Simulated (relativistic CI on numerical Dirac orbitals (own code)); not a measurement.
Calculated at this level of theory: Dirac-Coulomb-Breit CI, KLI orbitals optimised for each configuration, QED by a radiative potential, unscaled Slater integrals (own radial code, finite nucleus).

CI space (outside the closed core [Kr] 4d10 4f14): 5s²5p⁶5d¹⁰, 5s²5p⁶5d⁹5f, 5s²5p⁶5d⁹6s, 5s²5p⁶5d⁹5g, 5s²5p⁵5d¹⁰5f, 5s²5p⁶5d⁹6p, 5s²5p⁵5d¹⁰5g, 5s5p⁶5d¹⁰5f, 5s²5p⁶5d⁹6d, 5s²5p⁵5d¹⁰6s, 5s5p⁶5d¹⁰5g, 5s²5p⁶5d⁹6f, 5s²5p⁶5d⁹7s, 5s²5p⁵5d¹⁰6p, 5s²5p⁶5d⁹7p, 5s²5p⁶5d⁹6g, 5s²5p⁶5d⁹7d, 5p⁶5d¹⁰5f², 5p⁶5d⁹5f³, 5p⁶5d⁹5f²6s, 5p⁶5d⁹5f²5g, 5p⁵5d¹⁰5f³, 5p⁶5d⁹5f²6p, 5p⁵5d¹⁰5f²5g. Double excitations out of closed p, d and f shells are left out; levels of such configurations are missing from the list, as are those of other unlisted configurations, and high levels can miss mixing partners. These lack a partner that the ground configuration has and come out too high: 5s²5p⁶5d⁹6d, 5s²5p⁵5d¹⁰6s, 5s²5p⁶5d⁹6f, 5s²5p⁶5d⁹7s, 5s²5p⁵5d¹⁰6p.

At this charge energies of transitions that change n are usually good to better than 1 %, and those within a shell (Δn = 0) to a few per cent.

Outline of the computed level scheme of Ds XXXIII. Lowest level of each configuration: 5s²5p⁶5d¹⁰ ¹S0 at 0.000 eV; 5s²5p⁶5d⁹5f ³P°0 at 187.472 eV; 5s²5p⁶5d⁹6s ³D3 at 220.165 eV; 5s²5p⁶5d⁹6p ³P°2 at 269.923 eV; 5s²5p⁵5d¹⁰5f ³D1 at 383.514 eV; 5s²5p⁶5d⁹5g ³I7 at 404.036 eV.

Some strong electric-dipole decays among the lowest 45 levels: 5s²5p⁶5d⁹5f ¹P°1 → 5s²5p⁶5d¹⁰ ¹S0 (1.0e+13 s⁻¹); 5s²5p⁶5d⁹6p ³D°1 → 5s²5p⁶5d¹⁰ ¹S0 (2.8e+12 s⁻¹); 5s²5p⁶5d⁹6p ¹P°1 → 5s²5p⁶5d¹⁰ ¹S0 (2.4e+12 s⁻¹); 5s²5p⁶5d⁹5g ³I7 → 5s²5p⁶5d⁹5f ³H°6 (1.3e+12 s⁻¹); 5s²5p⁵5d¹⁰5f ³G4 → 5s²5p⁶5d⁹5f ³H°5 (8.5e+11 s⁻¹); 5s²5p⁵5d¹⁰5f ³G5 → 5s²5p⁶5d⁹5f ³H°6 (6.3e+11 s⁻¹); 5s²5p⁶5d⁹6p ³F°3 → 5s²5p⁶5d⁹6s ³D2 (4.8e+11 s⁻¹); 5s²5p⁶5d⁹6p ³F°4 → 5s²5p⁶5d⁹6s ³D3 (4.8e+11 s⁻¹).

LS names give the leading component of a level, which can be under half, so a name can repeat, a term be missing and a line seem to break the LS rules.

Run time: the run behind this took 5.3 s (wall time) on one thread of Arm Neoverse V1. The host was shared with other jobs.
